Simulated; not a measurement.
A set of 12 reactions (substitution), with CCSD(T)/CBS values in kJ/mol:

```
                                                                                       reaction     ΔE
                                                    `FC#[C][GeH3]` + NH₃ → `NC#[C][GeH3]` + H–F  -83.6
                       `CBBOC` + `[O]=[Mo](=[O])([OH])[F]` → `C[O][Mo](=[O])(=[O])[F]` + `CBBO`   -7.1
                               `[SiH3]C#[C][GeH3]` + `[OH][GeH3]` → `[SiH3]C#C[O][GeH3]` + GeH₄   88.2
                                             `C#CBCO` + `[NH2][GeH3]` → `OC[NH][GeH3]` + `BC#C`   48.6
                                                 `O/C=C/[SiH2]O` + HCl → `O/C=C\Cl` + `O[SiH3]`   70.5
                                         `[CH3][GaH][CH3]` + `B1CN1` → `CN1BC1` + `[CH3][GaH2]`   50.9
                         `C[N](C)[In]([Cl])[Cl]` + `O[SiH]` → `CO[SiH]` + `C[NH][In]([Cl])[Cl]`   26.2
                                                               `CCCSC` + CH₃OH → `COCSC` + `CC`   25.3
`C[N](C)[In]([Cl])[Cl]` + `[NH2][Sc]([OH])[OH]` → `C[O][Sc]([NH2])[OH]` + `C[NH][In]([Cl])[Cl]`   27.3
                                                            `CCC(C)N` + `CSS` → `CCSSC` + `CCN`    2.0
                         `CC(O)N[SiH3]` + `[F][In]([F])[SH]` → `C[S][In]([F])[F]` + `OCN[SiH3]`   34.9
                                                              `BOC[SiH3]` + H–F → `BOCF` + SiH₄   41.6
```

Calculated with an electronic-structure code (gas phase, PBE0-D4/def2-TZVP geometries, no zero-point term in ΔE). CCSD(T)/CBS is the MP2 limit (def2-TZVPP, def2-QZVPP) plus CCSD(T) − MP2 in def2-TZVPP, frozen cores. This one scheme is used for every species. Double bonds are as drawn, so ΔE can hold a change between cis and trans. Functionals use def2-TZVPP. B3LYP here is the variant with VWN-RPA as its local correlation; programs differ in this. Elements past krypton have def2 core potentials. For Ga, Ge, In, Mo, Sc outer-core shells are correlated without core-valence functions, which leaves a few kJ/mol of doubt a bond. Scalar relativity is left out up to krypton. Each species was taken in one conformer, which may not be the lowest.

Task: Give the mean, mean absolute and largest difference (level minus CCSD(T)/CBS, kJ/mol) for: r2SCAN-D4, PBE0-D4, ωB97X-V, ωB97M-V, r2SCAN, PBE0, B3LYP, HF/def2-TZVPP, MP2/def2-TZVPP, CCSD/def2-TZVPP, CCSD(T)/def2-TZVPP, HF/def2-QZVPP, HF/CBS(def2), MP2/CBS(def2). (Best estimate.)

Result: The calculation gave: 
```json
{"level": "r2SCAN-D4", "mean": "-5.0", "mean absolute": "6.6", "largest": "-22.8"}
{"level": "PBE0-D4", "mean": "-4.8", "mean absolute": "5.7", "largest": "-23.5"}
{"level": "ωB97X-V", "mean": "-4.6", "mean absolute": "6.5", "largest": "-17.4"}
{"level": "ωB97M-V", "mean": "-2.5", "mean absolute": "4.9", "largest": "-14.0"}
{"level": "r2SCAN", "mean": "-5.4", "mean absolute": "7.0", "largest": "-22.4"}
{"level": "PBE0", "mean": "-5.8", "mean absolute": "7.1", "largest": "-22.8"}
{"level": "B3LYP", "mean": "-8.5", "mean absolute": "9.9", "largest": "-21.0"}
{"level": "HF/def2-TZVPP", "mean": "-9.0", "mean absolute": "10.6", "largest": "-35.8"}
{"level": "MP2/def2-TZVPP", "mean": "0.6", "mean absolute": "2.2", "largest": "5.0"}
{"level": "CCSD/def2-TZVPP", "mean": "-1.0", "mean absolute": "3.6", "largest": "-10.2"}
{"level": "CCSD(T)/def2-TZVPP", "mean": "-0.9", "mean absolute": "2.8", "largest": "-7.7"}
{"level": "HF/def2-QZVPP", "mean": "-9.0", "mean absolute": "10.6", "largest": "-35.1"}
{"level": "HF/CBS(def2)", "mean": "-9.0", "mean absolute": "10.7", "largest": "-35.0"}
{"level": "MP2/CBS(def2)", "mean": "1.5", "mean absolute": "4.1", "largest": "8.6"}
```

The largest T1 diagnostic in the set is 0.025, for `[O]=[Mo](=[O])([OH])[F]` (customary mark 0.02).

CCSD(T)/CBS is a level of theory with its own doubt, and the functionals carry their triple-zeta basis error, so these figures describe this set and don't rank the functionals.

Wall-clock times of runs on species here (2 to 16 atoms): PBE0-D4/def2-TZVPP single point (45 runs), 0.15 to 4.3 s each on 2 to 4 threads, plus one NVIDIA H100 GPU for 2 of the runs; B97M-V/def2-TZVPP single point (41 runs), 0.45 to 13 s each on 2 to 4 threads, plus one NVIDIA H100 GPU for 2 of the runs; wB97M-V/def2-TZVPP single point (45 runs), 0.55 to 15 s each on 2 to 4 threads, plus one NVIDIA H100 GPU for 2 of the runs; MP2/def2-QZVPP single point (35 runs), 4.2 s to 19 min each on 2 to 4 threads, plus one NVIDIA H100 GPU for 2 of the runs; PBE0-D4/def2-TZVP relaxation (45 runs), 0.65 to 60 s each on 2 to 4 threads, plus one NVIDIA H100 GPU for 2 of the runs; PBE0-D4/def2-TZVP vibrational analysis (40 runs), 1.2 s to 4.7 min each on 2 to 4 threads, plus one NVIDIA H100 GPU for 2 of the runs. They ran on various AMD EPYC, Arm Neoverse and Intel Xeon processors (where recorded). Some hosts and some GPUs were shared, so the times are rough. The program was a development build.
